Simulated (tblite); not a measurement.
Run record: tight-binding relaxation, `C(/[Si@@H](O[SiH3])C1CC1)=C/[SiH3]`.

Computed with GFN2-xTB geometry optimisation, gas phase (tblite 0.8.0). Start geometry: from a force field or distance geometry. The input is one job of a driver script: a line of settings, then coordinates in Å.

Command:
```bash
OMP_NUM_THREADS=1 python probes_run.py task.json out
```

Input:
```
{"job": {"kind": "relax", "xc": "GFN2-xTB", "basis": "xTB"}, "charge": 0, "multiplicity": 1}
Si     2.545800     1.006500    -0.806300
C      2.185600     0.853200     0.981500
C      1.090600     0.449400     1.643300
Si    -0.562900    -0.088100     0.991600
O     -1.142100     0.916800    -0.166300
Si    -1.890200     2.389000    -0.289000
C     -0.457400    -1.879500     0.400300
C     -1.588400    -2.443000    -0.404400
C     -0.265500    -2.169000    -1.062200
H      3.958600     1.373400    -0.988600
H      2.275600    -0.277300    -1.501500
H      1.687400     2.072500    -1.394000
H      3.049900     1.132900     1.595500
H      1.106000     0.433900     2.723400
H     -1.507600    -0.052000     2.143800
H     -2.095200     2.731400    -1.702500
H     -1.043100     3.434000     0.355800
H     -3.202500     2.328800     0.395500
H      0.024200    -2.540000     1.119600
H     -2.428900    -1.816600    -0.679300
H     -1.870600    -3.479000    -0.242900
H      0.348800    -3.009100    -1.339000
H     -0.222700    -1.341400    -1.764200
```

Output:
```
step      E/eV     max force
  0    -738.13219    1.744
  1    -738.20159    0.962
  2    -738.22798    0.520
  3    -738.24368    0.305
  4    -738.25832    0.256
  5    -738.26680    0.254
  6    -738.27583    0.246
  7    -738.28185    0.195
  8    -738.28706    0.138
  9    -738.29160    0.150
... (110 lines left out)
120    -738.40069    0.021
121    -738.40078    0.030
122    -738.40088    0.031
123    -738.40096    0.019
124    -738.40101    0.014
125    -738.40105    0.015
126    -738.40109    0.017
127    -738.40116    0.021
128    -738.40122    0.017
129    -738.40127    0.010
```

«max force» is the largest atomic force in eV/Å.

Task: From which step on does the largest force stay under 0.1 eV/Å, and how much energy is left to gain from there?

Result: From step 33 (0.089 eV/Å), 36.9 meV above the end.

In short: energy lowered by 6.2 kcal/mol over 129 steps; largest atomic force 0.010 eV/Å at the end.

Task: Give the final coordinates.

Result: 0.507 Å rms from the input after alignment:
```
atom  x, y, z in Å
Si1    2.3568    0.9625   -0.6993
C2     2.2914    0.7911    1.1752
C3     1.2534    0.3815    1.9029
Si4   -0.4565   -0.1472    1.3097
O5    -1.1392    1.0097    0.3974
Si6   -1.7672    2.1245   -0.5873
C7    -0.3839   -1.7484    0.3164
C8    -1.6300   -2.2745   -0.3430
C9    -0.5225   -1.7339   -1.1806
H10    3.6681    1.5409   -1.0269
H11    2.2611   -0.3552   -1.3349
H12    1.3107    1.8548   -1.2017
H13    3.2046    1.0553    1.7034
H14    1.3816    0.3303    2.9812
H15   -1.3621   -0.2767    2.4595
H16   -1.4563    1.7352   -1.9646
H17   -1.1541    3.4033   -0.2339
H18   -3.2101    2.1190   -0.3516
H19    0.2820   -2.5095    0.7065
H20   -2.5318   -1.6875   -0.2565
H21   -1.8031   -3.3412   -0.3406
H22    0.0742   -2.4261   -1.7574
H23   -0.6719   -0.7807   -1.6639
```

The run took 2.6 s wall on Arm Neoverse N1, one thread (shared host).
Labels such as C1 count atoms from 1, the log's own numbers from 0.
